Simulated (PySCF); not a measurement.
**Heteronuclear NMR**

Structure with atom numbers: `[CH2:1]=[CH:2][CH2:3][SiH2:4]/[C:5]([F:6])=[CH:7]/[CH:8]=[O:9]`. Hydrogens are named by the atom that carries them. Ha(C1) is cis to C3; Hb(C1) is trans to C3.

All values are calculated (PySCF): σ from GIAO-PBE0/pcSseg-1, geometry: GFN2-xTB. Relativity neglected, averaged over atoms made equivalent by symmetry, fast rotation or ring inversion, a single conformation, in vacuum.

Q: Where does 19F resonate?

A: 
| atoms | environment | σ (ppm) | δ (ppm) |
| --- | --- | --- | --- |
| F6 | vinylic fluorine | 267.1 | -95.0 |

Shieldings were converted by a linear fit to measured shifts: 19F: δ = 146.13 − 0.903σ +14.6 on sp3 carbon (rms 6.0 ppm, 223 shifts, 7.0 ppm with the 5 outliers that the fit left out vs CFCl3, solution or neat liquid). A few per cent of atoms miss by over 2 rms, more outside the fitted compound classes.

On a 300 MHz spectrometer 19F resonates near 282.3 MHz, so 1 ppm is 282.3 Hz.

Q: What are the 29Si shifts?

A: 
```json
{"atoms": "Si4", "environment": "silicon bonded to 2 C, 2 H", "σ (ppm)": "394.4", "δ (ppm)": "-44.3"}
```

Shieldings were converted by a linear fit to measured shifts: 29Si: δ = 279.94 − 0.822σ (rms 8.9 ppm, 72 shifts, 25.8 ppm with the 6 outliers that the fit left out vs TMS, solution or neat liquid). A few per cent of atoms miss by over 2 rms, more outside the fitted compound classes.

On a 300 MHz spectrometer 29Si resonates near 59.6 MHz, so 1 ppm is 59.6 Hz.

Q: Where does 17O resonate?

A: 
| atoms | environment | σ (ppm) | δ (ppm) |
| --- | --- | --- | --- |
| O9 | aldehyde oxygen | -371.2 | 604.8 |

Shieldings were converted by a linear fit to measured shifts: 17O (scatter 10.7 ppm rms, 12.2 ppm with the 3 outliers that the fit left out vs liquid water, solution or neat liquid). A few per cent of atoms miss by over 2 rms, more outside the fitted compound classes.

On a 300 MHz spectrometer 17O resonates near 40.7 MHz, so 1 ppm is 40.7 Hz.

Time and hardware: the PBE0/pcSseg-1 NMR shielding run behind this (18 atoms in its input) needed 86 s of wall time on one thread of Arm Neoverse N1, with a peak memory of 0.93 GiB. The host was shared with other jobs.
